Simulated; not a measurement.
fac-Mo(C2H4)3(CO)3 (C9H12MoO3). Charge 0, multiplicity 1. Geometry PBE-D4/def2-SVP, basis def2-TZVP.

```
atom   x (Å)   y (Å)   z (Å)
 Mo1  -0.399  -0.313  -0.088
  C2   0.607   0.470   1.964
  C3  -0.745   0.758   2.109
  H4   1.035  -0.421   2.450
  H5   1.320   1.260   1.686
  H6  -1.134   1.772   1.932
  H7  -1.405   0.096   2.690
  C8  -0.800  -1.300  -1.764
  O9  -1.067  -1.906  -2.725
 C10   1.930  -0.471  -0.707
 C11   1.652  -1.685  -0.091
 H12   1.957  -0.404  -1.806
 H13   2.458   0.325  -0.160
 H14   1.934  -1.871   0.957
 H15   1.436  -2.586  -0.686
 C16  -2.327   0.159  -0.010
 O17  -3.469   0.395   0.013
 C18   0.005   1.989  -0.698
 C19  -0.342   1.370  -1.893
 H20  -0.742   2.583  -0.149
 H21   1.059   2.199  -0.463
 H22   0.426   1.060  -2.618
 H23  -1.364   1.447  -2.294
 C24  -0.857  -1.976   0.897
 O25  -1.169  -2.952   1.455
```

```json
{"run": "A", "HOMO (eV)": "-6.39", "LUMO (eV)": "-1.27"}
{"run": "B", "HOMO (eV)": "-5.56", "LUMO (eV)": "-2.08"}
{"run": "C", "HOMO (eV)": "-6.99", "LUMO (eV)": "-0.33"}
{"run": "D", "HOMO (eV)": "-5.45", "LUMO (eV)": "-2.22"}
{"run": "E", "HOMO (eV)": "-6.28", "LUMO (eV)": "-1.34"}
```

In the def2 sets Mo takes a core potential; there is no spin–orbit coupling.

**Question.** The runs used BHLYP, PBE, PBE0, r2SCAN, r2SCAN0. Estimate which is which.

**Answer.** A r2SCAN0 (25 % exact exchange); B r2SCAN (0 % exact exchange); C BHLYP (50 % exact exchange); D PBE (0 % exact exchange); E PBE0 (25 % exact exchange). Exact exchange lowers occupied and raises empty levels; among semilocal functionals meta-GGAs tend to open the gap a little, and such runs are hard to tell apart. The gap grows from 3.23 eV (PBE) to 6.66 eV (BHLYP).

Timing: 5 timed runs behind this (inputs of 25 atoms) took 93 s to 4.3 min of wall time each (median 2.8 min), on 4 threads of Intel Xeon at 2.5 GHz. For example: PBE-D4/def2-TZVP single point, 93 s. Launch command: `dft run in.yaml --threads 4 --pin off --events-out ev --progress --plain --max-ram 9574MiB`. The hosts were shared, and the program was a development build.
